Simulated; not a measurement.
Values are calculated unless marked as measured or tabulated.
Es84+, configuration [Ne] 3s2 3p3. Code: a radial shooting solver on a logarithmic mesh with Libxc functionals. Model: scalar-relativistic Kohn-Sham, PBE, spin-unpolarised, spherical densities, point nucleus.

Normalised radial functions P(r) = r R(r), r in bohr:

```
   r/bohr * 3d (the largest magnitude, 3.08, reaches the edge; | marks zero)
 0.001142 *
 0.001277 *
  0.00144 *
 0.001611 *
 0.001816 *
 0.002031 *
  0.00229 *
 0.002562 *
 0.002865 *
  0.00323 *
 0.003613 *
 0.004074 *
 0.004557 *
 0.005138 *
 0.005747 *
 0.006428 *
 0.007247 |*
 0.008106 |*
  0.00914 |*
  0.01022 |*
  0.01153 | *
  0.01289 | *
  0.01442 |  *
  0.01626 |   *
  0.01819 |    *
   0.0205 |      *
  0.02293 |       *
  0.02586 |          *
  0.02892 |            *
  0.03235 |                *
  0.03648 |                    *
   0.0408 |                        *
    0.046 |                             *
  0.05145 |                                  *
  0.05801 |                                        *
  0.06489 |                                            *
  0.07258 |                                                 *
  0.08183 |                                                    *
  0.09153 |                                                      *
   0.1032 |                                                      *
   0.1154 |                                                    *
   0.1301 |                                               *
   0.1456 |                                         *
   0.1628 |                                  *
   0.1836 |                          *
   0.2053 |                   *
   0.2315 |            *
    0.259 |       *
    0.292 |   *
   0.3266 | *
   0.3653 |*
   0.4118 *
   0.4606 *
   0.5194 *
   0.5809 *
    0.655 *
   0.7326 *
```

3d (empty): eigenvalue -11522.6 eV, 0 radial nodes, <r> = 0.114 bohr, 90 % of the charge inside 0.173 bohr.

Timing: the run behind this took 0.07 s of wall time on one thread (processor not recorded).
